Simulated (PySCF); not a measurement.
Al2(mu-OMe)2(F)4 (C2H6Al2F4O2), SMILES C[O][Al]([F])[F].C[O][Al]([F])[F] (of the two monomers; the molecule is their bridged dimer), neutral, multiplicity 1.

Coordinates come from a B3LYP-D3(BJ)/def2-SVP optimisation. The isomer is the one that the SMILES or the coordinates give; other isomers of the formula were not compared. The values are those of a single conformer.

All values below come from TDDFT-PBE/def2-SVP (PySCF).

Vertical excitations. The molecule is in vacuum. State labels are in the subgroup C2h.

| state | symmetry | energy (eV) | λ (nm) | f | main pairs |
|---|---|---|---|---|---|
| S1 | Ag | 6.89 | 180 | 0.000 | HOMO→LUMO 100 % |
| S2 | Bu | 7.06 | 176 | 0.000 | HOMO−1→LUMO 100 % |
| S3 | Bg | 7.55 | 164 | 0.000 | HOMO−2→LUMO 100 % |
| S4 | Bg | 7.68 | 161 | 0.000 | HOMO−3→LUMO 100 % |
| S5 | Au | 7.73 | 160 | 0.002 | HOMO−4→LUMO 98 % |
| S6 | Ag | 7.79 | 159 | 0.000 | HOMO−5→LUMO 100 % |
| S7 | Bu | 7.86 | 158 | 0.024 | HOMO−6→LUMO 98 % |
| S8 | Au | 7.90 | 157 | 0.071 | HOMO−7→LUMO 97 % |
| S9 | Ag | 8.15 | 152 | 0.000 | HOMO−8→LUMO 99 % |
| S10 | Bu | 8.19 | 151 | 0.041 | HOMO→LUMO+1 53 %, HOMO−9→LUMO 46 % |
| T1 | Ag | 6.74 | 184 | 0 | HOMO→LUMO 100 % |
| T2 | Bu | 6.92 | 179 | 0 | HOMO−1→LUMO 100 % |
| T3 | Bg | 7.44 | 167 | 0 | HOMO−2→LUMO 100 % |
| T4 | Bg | 7.54 | 164 | 0 | HOMO−3→LUMO 100 % |
Triplets are in the Tamm–Dancoff approximation, which puts them higher than full response would, so one can lie above its singlet here.
